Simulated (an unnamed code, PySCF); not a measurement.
Al2(mu-Br)2(Cl)4 (Al2Br2Cl4), SMILES [Cl][Al]([Cl])[Br].[Cl][Al]([Cl])[Br] (of the two monomers; the molecule is their bridged dimer), neutral, multiplicity 1. Atoms are numbered in the order given.

```xyz
8

Al     1.6613     0.0000    -0.0012
Al    -1.6613     0.0000    -0.0012
Br     0.0000     1.7729     0.0040
Cl     2.6815     0.0000     1.8194
Cl     2.6698     0.0000    -1.8282
Br     0.0000    -1.7729     0.0040
Cl    -2.6815     0.0000     1.8194
Cl    -2.6698     0.0000    -1.8282
```

Coordinates come from a PBE0-D3(BJ)/def2-SVP optimisation. The isomer is the one that the SMILES or the coordinates give; other isomers of the formula were not compared.

Two levels are set side by side: PBE-D3(BJ)/def2-SVP (unnamed code) and PBE0-D3(BJ)/def2-SVP (unnamed code). Each level has its own optimised geometry; the coordinates shown are those of the second. Frequencies come from the Hessian of PySCF at each geometry. Differences are taken from unrounded values.

```tsv
quantity	PBE0-D3(BJ)	PBE-D3(BJ)	PBE-D3(BJ) minus PBE0-D3(BJ)
mean bond length (Å)	2.258	2.275	0.017
bond Al1–Br3 (Å)	2.430	2.449	0.019
bond Al1–Cl4 (Å)	2.087	2.101	0.014
bond Al1–Cl5 (Å)	2.087	2.101	0.014
bond Al1–Br6 (Å)	2.430	2.449	0.019
bond Al2–Br3 (Å)	2.430	2.449	0.019
bond Al2–Br6 (Å)	2.430	2.449	0.019
bond Al2–Cl7 (Å)	2.087	2.101	0.014
bond Al2–Cl8 (Å)	2.087	2.101	0.014
highest harmonic wavenumber (cm⁻¹)	636	616	-20
mean harmonic wavenumber (cm⁻¹)	245	237	-8
zero-point energy (kcal/mol)	6.31	6.10	-0.21
```

GGA bonds tend to be longer and softer than those of functionals with exact exchange. Differences between two approximate levels are no errors against the true value.
